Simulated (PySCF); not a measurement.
**Electron correlation in Rn (radon, neutral)**

[Rn], closed-shell 1S. Computed with PySCF 2.14 in aug-cc-pVTZ-PP with ECP60MDF (6s5p4d2f, 55 functions), with a scalar-relativistic core potential. Frozen: 5s2 5p6 5d10; 8 electrons correlated.

```tsv
level	correlation energy (mhartree)
CCSD	-143.05
(T)	-4.67
CCSD(T)	-147.72
```

Diagnostics: T1 = 0.0046, D1 = 0.0085, largest double amplitude 0.026.

Cost of the coupled-cluster step: of the order of 0.4 core-seconds, for 8 correlated electrons.
